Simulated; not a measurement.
Values are calculated unless marked as measured or tabulated.
Species: Lv I. Configuration: [Rn] 5f14 6d10 7s2 7p3 7d1 (a chosen configuration; the ground configuration is not known). Code: a radial shooting solver on a logarithmic mesh with Libxc functionals. Model: Dirac Kohn-Sham, PBEsol, spin-unpolarised, spherical densities, point nucleus; open shells fill j = l - 1/2 first.

Normalised radial functions P(r) = r R(r) (large component), r in bohr:

```
   r/bohr * 6p3/2, o 7p1/2, + 7p3/2 (the largest magnitude, 1.15, reaches the edge; | marks zero, & curves that meet)
0.0004332                             &
 0.000616                             &
 0.000883                             &o
 0.001256                             &o
   0.0018                             &o
 0.002559                             &o
 0.003638                             +&
 0.005215                             +*o
 0.007415                             |+&
  0.01054                             |+o *
  0.01511                             | &  *
  0.02149                             | &   *
   0.0308                             o +  *
   0.0438                           o +*
  0.06227                        * o+ |
  0.08926                     *     +o|
   0.1269                             &  o
   0.1805                             |  +o     *
   0.2587                           o |+   *
   0.3678                *      o +   |
   0.5272                    *      + |  o
   0.7496                             |    +   o      *
    1.066                            o|     +                    *
    1.528              o         +    |               *
    2.172           o   +             |   *
    3.114               +  o          |*
    4.427                    +    o   *
    6.295                          + o*
    9.023                            +&
    12.83                             &
    18.24                             &
    26.15                             &
```

6p3/2: eigenvalue -83.914 eV, 4 radial nodes at r = 0.0464, 0.129, 0.284, 0.603 bohr, <r> = 1.11 bohr, 90 % of the charge inside 1.57 bohr. 7p1/2: eigenvalue -13.243 eV, 5 radial nodes at r = 0.0325, 0.101, 0.231, 0.482, 1.05 bohr, <r> = 2.30 bohr, 90 % of the charge inside 3.37 bohr. 7p3/2: eigenvalue -6.313 eV, 5 radial nodes at r = 0.0464, 0.128, 0.282, 0.586, 1.32 bohr, <r> = 3.18 bohr, 90 % of the charge inside 4.73 bohr.

The run behind this took 0.38 s of wall time on one thread (processor not recorded).
